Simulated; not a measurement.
Species: neutral silver. Configuration: [Ar] 3d10 4s2 4p5.75 4d10 5s1.25 (fractional occupations, a model configuration). Method: scalar-relativistic Kohn-Sham, LDA (Slater exchange, Perdew-Zunger correlation), spin-polarised, spherical densities, finite nucleus; open shells are filled with parallel spins first (spin-orbit coupling, left out, can overturn this in heavy ions); Fermi nuclear charge, rms radius 4.5454 fm; computed with a radial shooting solver on a logarithmic mesh with Libxc functionals.

Radial electron density D(r) = 4 pi r^2 rho(r):

r (bohr),D(r) (e/bohr),spin D(r)
0.001246,1.834,0.000171
0.001702,3.157,0.000294
0.002325,5.351,0.000498
0.00315,8.764,0.000814
0.004304,14.13,0.00131
0.005833,21.66,0.00201
0.007969,31.87,0.00298
0.01089,43.62,0.00419
0.01475,54.07,0.00563
0.02016,59.87,0.00774
0.02732,58.31,0.0118
0.03732,52.76,0.0210
0.05099,53.47,0.0365
0.0691,65.52,0.0490
0.0944,76.02,0.0371
0.1279,66.90,0.00298
0.1748,51.68,0.0165
0.2388,56.68,0.102
0.3236,58.72,0.0874
0.4421,34.49,-0.000483
0.5992,17.33,0.164
0.8186,18.50,0.355
1.118,15.34,0.225
1.516,7.726,0.170
2.07,3.022,0.287
2.806,1.163,0.291
3.834,0.3798,0.156
5.237,0.08390,0.0420
7.098,0.01020,0.00530
9.697,0.0004690,0.000230

D(r) has 4 maxima, at r = 0.0218, 0.0967, 0.289, 0.866 bohr, and minima at 0.0431, 0.188, 0.649 bohr, inside which lie 2.00, 11.14, 29.06 electrons.

The calculation behind this took 0.22 s (wall time) on one thread (processor not recorded).
